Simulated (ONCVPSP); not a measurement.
# Sn (Z = 50): ONCV pseudisation with PBE, scalar-relativistic reference atom.

The input file (ONCVPSP 4.0.1):

```
# ATOM AND REFERENCE CONFIGURATION
# atsym  z   nc   nv     iexc    psfile
  Sn 50.00    6    5        4      upf
#
#   n    l    f
    1    0    2.00
    2    0    2.00
    2    1    6.00
    3    0    2.00
    3    1    6.00
    3    2   10.00
    4    0    2.00
    4    1    6.00
    4    2   10.00
    5    0    2.00
    5    1    2.00
#
# PSEUDOPOTENTIAL AND OPTIMIZATION
# lmax
    2
#
#   l,   rc,      ep,       ncon, nbas, qcut
    0    1.55    0.00    4    7    7.00
    1    1.70    0.00    4    8   10.30
    2    1.25    0.00    4    9   11.40
#
# LOCAL POTENTIAL
# lloc, lpopt,  rc(5),   dvloc0
    4    5    0.95    0.00
#
# VANDERBILT-KLEINMAN-BYLANDER PROJECTORs
# l, nproj, debl
    0    2    1.90
    1    3    2.00
    2    2    3.00
#
# MODEL CORE CHARGE
# icmod, fcfact, rcfact
    3    3.75    1.05
#
# LOG DERIVATIVE ANALYSIS
# epsh1, epsh2, depsh
   -6.00    5.00    0.04
#
# OUTPUT GRID
# rlmax, drl
    6.00    0.01
#
# TEST CONFIGURATIONS
# ncnf
    4
# nvcnf
#   n    l    f
    5
    4    0    2.00
    4    1    6.00
    4    2   10.00
    5    0    2.00
    5    1    1.00
#
    5
    4    0    2.00
    4    1    6.00
    4    2   10.00
    5    0    2.00
    5    1    0.00
#
    5
    4    0    2.00
    4    1    6.00
    4    2   10.00
    5    0    1.00
    5    1    0.00
#
    5
    4    0    2.00
    4    1    6.00
    4    2    9.00
    5    0    2.00
    5    1    2.00
#
```

Command:

```bash
oncvpsp.x < Sn.dat > Sn.out
```

The program printed (shortened: citation, most of the input echo, consistency checks and plot data are left out):

```
ONCVPSP  (Optimized Norm-Conservinng Vanderbilt PSeudopotential)
scalar-relativistic version 4.0.1

#   n    l    f        energy (Ha)
    1    0    2.00    -1.0662547E+03
    2    0    2.00    -1.6096598E+02
    2    1    6.00    -1.4449653E+02
    3    0    2.00    -3.1062333E+01
    3    1    6.00    -2.5680795E+01
    3    2   10.00    -1.7397997E+01
    4    0    2.00    -4.9218508E+00
    4    1    6.00    -3.2964217E+00
    4    2   10.00    -9.4956597E-01
    5    0    2.00    -3.8767815E-01
    5    1    2.00    -1.3576403E-01

Reference configufation results
  iterations    25
  all-electron total energy (Ha)   -6.17720227D+03

Begin loop to  construct optimized pseudo wave functions
and semi-local pseudopoentials for all angular momenta

Calculating optimized projector #   1

 for l=   0

    Fraction of norm inside rc  0.985397
    Optimizing pswf for qcut=   6.99 a_B^-1,  ecut=  24.45 Ha
    Residual kinetic energy error=  3.15D-05 Ha

    Energy error per electron        Cutoff
         Ha          eV             Ha
         0.01000     0.27211        8.71
         0.00100     0.02721       15.35
         0.00010     0.00272       21.80
         0.00001     0.00027       46.72

Calculating optimized projector #   2

 for l=   0

    Fraction of norm inside rc  0.134861
    Optimizing pswf for qcut=   6.99 a_B^-1,  ecut=  24.45 Ha
    Residual kinetic energy error=  1.69D-04 Ha

    Energy error per electron        Cutoff
         Ha          eV             Ha
         0.01000     0.27211        7.86
         0.00100     0.02721       19.20
         0.00010     0.00272       27.82
         0.00001     0.00027       67.54

   Wellstate for l =  1  n =  6
     eigenvalue =   1.8642
     asymptotic potential =   2.3642
     half-point radius =  3.0205

Calculating optimized projector #   1

 for l=   1

    Fraction of norm inside rc  0.983294
    Optimizing pswf for qcut=  10.30 a_B^-1,  ecut=  53.09 Ha
    Residual kinetic energy error=  4.83D-09 Ha

    Energy error per electron        Cutoff
         Ha          eV             Ha
         0.01000     0.27211       20.73
         0.00100     0.02721       26.63
         0.00010     0.00272       31.92
         0.00001     0.00027       36.82

Calculating optimized projector #   2

 for l=   1

    Fraction of norm inside rc  0.073693
    Optimizing pswf for qcut=  10.30 a_B^-1,  ecut=  53.09 Ha
    Residual kinetic energy error=  1.20D-09 Ha

    Energy error per electron        Cutoff
         Ha          eV             Ha
         0.01000     0.27211       14.35
         0.00100     0.02721       20.11
         0.00010     0.00272       25.15
         0.00001     0.00027       29.04

Calculating optimized projector #   3

 for l=   1

    Fraction of norm inside rc  0.175713
    Optimizing pswf for qcut=  10.30 a_B^-1,  ecut=  53.09 Ha
    Residual kinetic energy error=  1.60D-08 Ha

    Energy error per electron        Cutoff
         Ha          eV             Ha
         0.01000     0.27211       17.65
         0.00100     0.02721       22.36
         0.00010     0.00272       26.27
         0.00001     0.00027       30.55

   Wellstate for l =  2  n =  6
     eigenvalue =   2.0504
     asymptotic potential =   2.5504
     half-point radius =  3.4729

Calculating optimized projector #   1

 for l=   2

    Fraction of norm inside rc  0.689459
    Optimizing pswf for qcut=  11.38 a_B^-1,  ecut=  64.81 Ha
    Residual kinetic energy error=  8.92D-07 Ha

    Energy error per electron        Cutoff
         Ha          eV             Ha
         0.01000     0.27211       35.29
         0.00100     0.02721       44.70
         0.00010     0.00272       52.39
         0.00001     0.00027       58.58

Calculating optimized projector #   2

 for l=   2

    Fraction of norm inside rc  0.056597
    Optimizing pswf for qcut=  11.38 a_B^-1,  ecut=  64.81 Ha
    Residual kinetic energy error=  6.65D-07 Ha

    Energy error per electron        Cutoff
         Ha          eV             Ha
         0.01000     0.27211       30.60
         0.00100     0.02721       41.30
         0.00010     0.00272       50.39
         0.00001     0.00027       57.58

Construct Vanderbilt / Kleinmman-Bylander projectors

B matrix Hermiticity error, ll=   0
   1   2    8.2023E-04

  Orthonormal projector coefficients  1.6032E+01  2.8757E+00

B matrix Hermiticity error, ll=   1
   1   2    3.6288E-04
   1   3   -8.6689E-04
   2   3    1.0785E-04

  Orthonormal projector coefficients  1.2729E+01  2.9260E+00  2.7481E-01

B matrix Hermiticity error, ll=   2
   1   2   -4.1665E-04

  Orthonormal projector coefficients  4.4121E+00  6.9677E-01

Model core correction analysis
  based on d2Exc/dn_idn_j

d2excae - all-electron derivatives

   -3.540356D-02   -3.215368D-02   -2.363178D-02   -2.442210D-03
   -1.209593D-03
   -3.215380D-02   -3.032038D-02   -2.383327D-02   -2.851232D-03
   -1.253863D-03
   -2.363196D-02   -2.383336D-02   -2.243287D-02   -6.464455D-03
   -2.778166D-03
   -2.442141D-03   -2.851067D-03   -6.464000D-03   -2.582031D-02
   -2.049518D-02
   -1.209594D-03   -1.253824D-03   -2.777884D-03   -2.049358D-02
   -2.344437D-02

d2excps - pseudofunction derivatives with no core correction

   -5.237722D-02   -3.591395D-02   -2.366297D-02   -4.445097D-03
   -1.587112D-03
   -3.591552D-02   -3.355246D-02   -2.565008D-02   -3.245960D-03
   -1.482007D-03
   -2.366308D-02   -2.565019D-02   -2.403958D-02   -6.435506D-03
   -2.864218D-03
   -4.446734D-03   -3.245814D-03   -6.435053D-03   -2.602312D-02
   -2.052318D-02
   -1.587240D-03   -1.481977D-03   -2.863937D-03   -2.052159D-02
   -2.345760D-02

rms 2nd derivative error    3.713850E-03

rmatch, rhocmatch    0.5382   43.6546

Teter function model core charge with specified parameters

d2excps - pseudofunction derivatives with core correction

   -3.809023D-02   -3.268098D-02   -2.296660D-02   -2.915442D-03
   -1.369981D-03
   -3.268107D-02   -3.217464D-02   -2.527819D-02   -2.914495D-03
   -1.389545D-03
   -2.296673D-02   -2.527829D-02   -2.395918D-02   -6.362107D-03
   -2.836669D-03
   -2.915392D-03   -2.914336D-03   -6.361652D-03   -2.585931D-02
   -2.050126D-02
   -1.369988D-03   -1.389511D-03   -2.836388D-03   -2.049966D-02
   -2.345163D-02

rms 2nd derivative error    8.758165E-04

Pseudoatom total energy -215.730527

Diagnostic tests using Vanderbilt-Kleinman-Bylander pseudopotentials
  1 or more projectors used as specified by nproj input data

   l    rcore       rmatch      e in        delta e   norm test  slope test

   0   1.5515489   1.5986573  -4.9218508   0.0000053   1.0002814   1.0002465
   0   1.5515489   1.5986573  -0.3876781   0.0000036   1.0000424   1.0000316

   1   1.7073917   1.7592318  -3.2964217   0.0000051   1.0002524   1.0002360
   1   1.7073917   1.7592318  -0.1357640   0.0000043   1.0000388   1.0000268
   1   1.7073917   1.7592318   1.8642360   0.0000435   1.0002504   1.0002504

   2   1.2509449   1.2889263  -0.9495660   0.0000025   1.0001654   1.0002032
   2   1.2509449   1.2889263   2.0504340   0.0000658   1.0004679   1.0004679

 Testing for bound ghosts
   n   l    E NL Schr. Eq   E Basis Diag.   E Cutoff

   1   0       -4.921845       -4.921844     79.60
   2   0       -0.387675       -0.362423     79.60

   2   1       -3.296417       -3.296416    136.62
   3   1       -0.135760       -0.084749    136.62

   3   2       -0.949563       -0.947982    283.32

 Testing for highly-localized positive-energy ghosts
       l    <radius>/rc     E Basis Diag.   E Cutoff

       0        0.744505        5.523734     79.60  WARNING - GHOST(+)

Test configuration 0

   n   l     f        eae           eps        diff
   1   0  2.0000-1066.25467375
   2   0  2.0000 -160.96597558
   2   1  6.0000 -144.49652697
   3   0  2.0000  -31.06233310
   3   1  6.0000  -25.68079503
   3   2 10.0000  -17.39799707
   4   0  2.0000   -4.92185075   -4.92184548    5.27D-06
   4   1  6.0000   -3.29642165   -3.29641660    5.05D-06
   4   2 10.0000   -0.94956597   -0.94956346    2.50D-06
   5   0  2.0000   -0.38767815   -0.38767450    3.65D-06
   5   1  2.0000   -0.13576403   -0.13575976    4.27D-06

    Total energies and differences
      AE_ref= -6.17720227D+03  AE_tst= -6.17720227D+03  dif=  0.00D+00
      PS_ref= -2.15730527D+02  PS_tst= -2.15730527D+02  dif=  2.27D-13
      PSP excitation error= -2.27D-13

Test configuration 1

   n   l     f        eae           eps        diff
   1   0  2.0000-1066.55068153
   2   0  2.0000 -161.26053810
   2   1  6.0000 -144.79125816
   3   0  2.0000  -31.35649982
   3   1  6.0000  -25.97497354
   3   2 10.0000  -17.69213282
   4   0  2.0000   -5.21546190   -5.21549244   -3.05D-05
   4   1  6.0000   -3.59004514   -3.59006027   -1.51D-05
   4   2 10.0000   -1.24234697   -1.24235130   -4.33D-06
   5   0  2.0000   -0.65457098   -0.65456304    7.94D-06
   5   1  1.0000   -0.37688501   -0.37687796    7.04D-06

    Total energies and differences
      AE_ref= -6.17720227D+03  AE_tst= -6.17694963D+03  dif=  2.53D-01
      PS_ref= -2.15730527D+02  PS_tst= -2.15477832D+02  dif=  2.53D-01
      PSP excitation error= -5.32D-05

Test configuration 2

   n   l     f        eae           eps        diff
   1   0  2.0000-1066.90399174
   2   0  2.0000 -161.61071842
   2   1  6.0000 -145.14177741
   3   0  2.0000  -31.70583312
   3   1  6.0000  -26.32432809
   3   2 10.0000  -18.04140377
   4   0  2.0000   -5.56333951   -5.56365159   -3.12D-04
   4   1  6.0000   -3.93780369   -3.93790891   -1.05D-04
   4   2 10.0000   -1.58788824   -1.58788694    1.29D-06
   5   0  2.0000   -0.95884427   -0.95884764   -3.38D-06

    Total energies and differences
      AE_ref= -6.17720227D+03  AE_tst= -6.17643687D+03  dif=  7.65D-01
      PS_ref= -2.15730527D+02  PS_tst= -2.14964953D+02  dif=  7.66D-01
      PSP excitation error= -1.71D-04

Test configuration 3

   n   l     f        eae           eps        diff
   1   0  2.0000-1067.35626714
   2   0  2.0000 -162.05694049
   2   1  6.0000 -145.58836272
   3   0  2.0000  -32.15155356
   3   1  6.0000  -26.77004380
   3   2 10.0000  -18.48691268
   4   0  2.0000   -6.00630796   -6.00915951   -2.85D-03
   4   1  6.0000   -4.38002415   -4.38087140   -8.47D-04
   4   2 10.0000   -2.02354475   -2.02347914    6.56D-05
   5   0  1.0000   -1.32156155   -1.32186963   -3.08D-04

    Total energies and differences
      AE_ref= -6.17720227D+03  AE_tst= -6.17529867D+03  dif=  1.90D+00
      PS_ref= -2.15730527D+02  PS_tst= -2.13826403D+02  dif=  1.90D+00
      PSP excitation error= -5.19D-04

Test configuration 4

   n   l     f        eae           eps        diff
   1   0  2.0000-1066.85012979
   2   0  2.0000 -161.57473392
   2   1  6.0000 -145.10462534
   3   0  2.0000  -31.66033746
   3   1  6.0000  -26.27883195
   3   2 10.0000  -17.99812910
   4   0  2.0000   -5.48306287   -5.48301834    4.45D-05
   4   1  6.0000   -3.84717095   -3.84707681    9.41D-05
   4   2  9.0000   -1.46786322   -1.46733166    5.32D-04
   5   0  2.0000   -0.74068642   -0.74051542    1.71D-04
   5   1  2.0000   -0.43513300   -0.43510569    2.73D-05

    Total energies and differences
      AE_ref= -6.17720227D+03  AE_tst= -6.17600090D+03  dif=  1.20D+00
      PS_ref= -2.15730527D+02  PS_tst= -2.14529113D+02  dif=  1.20D+00
      PSP excitation error= -3.74D-05
```

The run took about 4.1 s on one core of a shared server CPU.
